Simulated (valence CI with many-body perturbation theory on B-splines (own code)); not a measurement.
# Db100+: key properties

Method: relativistic CI+MBPT: three valence electrons over a frozen Dirac-Fock core [He], a basis of 11 s, 11 p, 9 d, 7 f, 5 g, 2 h, 1 i functions for each j, with the one-electron correlation potential Σ1 (screened to all orders), the two-electron term Σ2, the three-electron term Σ3, Breit, model QED; selected single and double excitations, second order for the rest (own B-spline code, finite nucleus).

No measured spectrum was set against this ion. As an estimate, large intervals hold to a few tenths of a per cent, small ones and those within an open d or f shell to about a per cent.

Levels are named by their leading jj configuration (3d3/2^4 stands for four electrons in 3d with j = 3/2), which in mixed levels can hold well under half, so a name can repeat and another be missing.

Rates and lifetimes use the calculated energies. Strong lines usually hold to 10 to 20 %, long lifetimes can be off by a factor of two.

Question: What is the ground level?

Answer: (2s^2 2p1/2) J=1/2, composition 100 % 2s2 2p 2P°, g = 0.547.

Question: How well does LS coupling describe the low levels?

Answer: Among the lowest 20 levels the leading LS term, summed over configurations, holds 76 % on average. For single configurations the figures are 75 % in LS and 100 % in jj coupling. Terms mix most in the J = 1/2 level at 4059.6 × 10³ cm⁻¹, where the leading one holds 46 %.

Question: Among levels below 290900 × 10³ cm⁻¹, which E1 lines absorb most strongly from the ground level?

Answer: to (2s^2 3d3/2) J=3/2 at 0.04382 nm, f = 0.425; to (2s 2p1/2 2p3/2) J=3/2 at 0.1452 nm, f = 0.347; to (2s 2p1/2 3p1/2) J=3/2 at 0.04739 nm, f = 0.184.

Question: Where does the other parity begin?

Answer: At (2s 2p1/2^2) J=1/2, 4059.6 × 10³ cm⁻¹.

Question: What are the static dipole polarisabilities of the lowest levels?

Answer: (2s^2 2p1/2) J=1/2 2.24e-05 bohr³, of which the core gives 3.39e-08.

Question: Name the longest-lived excited levels whose lifetime is computed, and their main decay.

Answer: (2s 2p1/2^2) J=1/2 at 4059.6 × 10³ cm⁻¹ lives 16.9 ps, mostly by E1 to (2s^2 2p1/2) J=1/2; (2s 2p1/2 2p3/2) J=5/2 at 67810 × 10³ cm⁻¹ lives 10.0 ps, mostly by E2 to (2s 2p1/2^2) J=1/2.

Question: What is the ionisation energy?

Answer: 44514 eV; NIST lists 44500 ± 500 eV (theoretical).

Time and hardware: the run behind this took 1.7 min of wall time on one thread of Arm Neoverse V1. The host was shared with other jobs, which can slow a run.
